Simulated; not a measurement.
Initial-state core-level shifts of the bohrium ion Bh3+ when its valence configuration changes from [Rn] 5f14 6d4. Calculated with a radial shooting solver on a logarithmic mesh with Libxc functionals: non-relativistic Kohn-Sham, r2SCAN, spin-polarised, spherical densities, point nucleus; open shells are filled with parallel spins first (spin-orbit coupling, left out, can overturn this in heavy ions); meta-GGA in the generalised Kohn-Sham scheme; relativity is left out, which matters for an element this heavy. Shifts are changes of the shell-averaged eigenvalues in eV (positive: less bound); the change of the density at the nucleus, which sets a Mossbauer isomer shift, is in e/bohr^3, on a base of 8.886e+05.

valence            2p       4s       4f       5p  density at nucleus
5f14 6d2 7s2   -8.532   -8.363   -8.361   -8.280              +71.24
5f12 6d6      -18.499  -18.923  -19.175  -16.292              +37.93
5f13 6d5       -9.053   -9.276   -9.395   -8.042              +18.95
5f13 6d4 7p1  -14.271  -14.420  -14.540  -13.136              +23.54
5f13 6d4 7s1  -13.385  -13.521  -13.639  -12.243              +57.01
5f12 6d4 7p2  -28.802  -29.057  -29.312  -26.308              +48.02
5f10 6d4 7p4  -59.148  -59.463  -60.035  -53.202             +100.75
5f14 6d3 7s1   -4.211   -4.132   -4.130   -4.098              +36.17
5f8 6d6 7p4   -79.518  -80.048  -80.984  -69.838             +142.83

Run times: 10 timed runs behind this took 0.23 to 0.29 s of wall time each (median 0.25 s), on one thread (processor not recorded).
